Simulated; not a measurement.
Q: Charge is removed step by step from the 6s level of the lead ion Pb+, starting from [Hg] 6p1. Method: scalar-relativistic Kohn-Sham, PBE, spin-unpolarised, spherical densities, finite nucleus; Fermi nuclear charge, rms radius 5.5012 fm; computed with a radial shooting solver on a logarithmic mesh with Libxc functionals. At the starting occupation the eigenvalue is -19.215 eV. Estimate the energy to remove one whole electron from this level, the eigenvalue at the end, and how far E(n) bends from a straight line.

A: Delta-SCF 23.823 eV; final eigenvalue -28.566 eV; the deviation from the straight line is -1.169 eV at 0.5 electron removed, the largest on the grid computed. Slater's transition state (half an electron removed) gives 23.802 eV. Integrating minus the eigenvalue over the occupation (Janak's theorem) gives 23.831 eV. In this scalar-relativistic scheme the density is built from large components alone, so the theorem holds only approximately. The mean slope of the eigenvalue, de/dn, is 9.35 eV per electron.

Run times: 5 timed runs behind this took 0.15 to 0.17 s of wall time each (median 0.15 s), on one thread (processor not recorded).
